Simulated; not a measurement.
Removal energies from the copernicium ion Cn2+, [Rn] 5f14 6d(3/2: 4, 5/2: 4) 7s2, by Delta-SCF beside the eigenvalue of the level emptied. Method: Dirac Kohn-Sham, BLYP, spin-unpolarised, spherical densities, finite nucleus; Fermi nuclear charge, rms radius of each element as measured or else 0.836 A^(1/3) + 0.57 fm; computed with a radial shooting solver on a logarithmic mesh with Libxc functionals. Sub-shells are occupied by j as written (lower j first in brackets).

removed from                                  final configuration  Delta-SCF (eV)  -eigenvalue (eV)
7s1/2                            [Rn] 5f14 6d(3/2: 4, 5/2: 4) 7s1          33.189            28.316
6d5/2                            [Rn] 5f14 6d(3/2: 4, 5/2: 3) 7s2          34.221            28.214
6d3/2                            [Rn] 5f14 6d(3/2: 3, 5/2: 4) 7s2          38.105            31.843
6p3/2         [Hg] 5f14 6p(1/2: 2, 3/2: 3) 6d(3/2: 4, 5/2: 4) 7s2          82.656            75.374

 A further rearrangement lowers the ion to [Rn] 5f14 6d(3/2: 4, 5/2: 5), 32.690 eV above the parent.

Time and hardware: 6 timed runs behind this took 0.27 to 0.29 s of wall time each (median 0.28 s), on one thread (processor not recorded).
